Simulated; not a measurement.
Reactions of CH5ClSiTe (`ClC[SiH2][TeH]`).

Program: an electronic-structure code. Geometries: PBE0-D4/def2-TZVP. ΔE: electronic, gas phase. CCSD(T)/CBS adds triple-zeta CCSD(T) − MP2 to the extrapolated MP2 energy (def2 sets, frozen cores). Functionals use def2-TZVPP. Elements past krypton have def2 core potentials. For Ge, Se, Te outer-core shells are correlated without core-valence functions, which leaves a few kJ/mol of doubt a bond. Scalar relativity is left out up to krypton. Each species was taken in one conformer, which may not be the lowest.

| reaction | PBE0-D4 (kJ/mol) | ωB97X-V (kJ/mol) |
| --- | --- | --- |
| `ClC[SiH2][TeH]` + `CCC` → `CC(C)CCl` + `[SiH3][TeH]` | 23 | 19 |
| `ClC[SiH2][TeH]` + `OC[SeH]` → `ClC[SiH2][SeH]` + `OC[TeH]` | -3 | -4 |
| `ClC[SiH2][TeH]` + `CCCCl` → `ClCCCCCl` + `[SiH3][TeH]` | 27 | 24 |
| `ClC[SiH2][TeH]` + `OC[SiH2][SeH]` → `[SeH][SiH2][TeH]` + `OC[SiH2]CCl` | 0 | 1 |
| `ClC[SiH2][TeH]` + `Cl[SiH2][SeH]` → `[SeH][SiH2][TeH]` + `ClC[SiH2]Cl` | -6 | -5 |
| `ClC[SiH2][TeH]` + `CC(C)C` → `C[SiH2][TeH]` + `CC(C)CCl` | -19 | -20 |
| `ClC[SiH2][TeH]` + `O[SiH2][CH2][GeH3]` → `O[SiH2][SiH2]CCl` + `[GeH3][CH2][TeH]` | 119 | 118 |

Task: Give the CCSD(T)/CBS values in the same order. (Best estimate.)

Result: Computed: 21, -7, 28, 2, -5, -19, 120 kJ/mol.

Largest T1 diagnostic: 0.011, for `O[SiH2][SiH2]CCl`.

Wall-clock times of runs on species here: CCSD(T)/def2-TZVPP single point (19 runs), 6 s to 7.6 min each. They ran on 2 to 4 threads of various AMD EPYC, Arm Neoverse and Intel Xeon processors (where recorded), plus one NVIDIA H100 GPU for one of the runs. Some shared hosts and GPUs; development build.
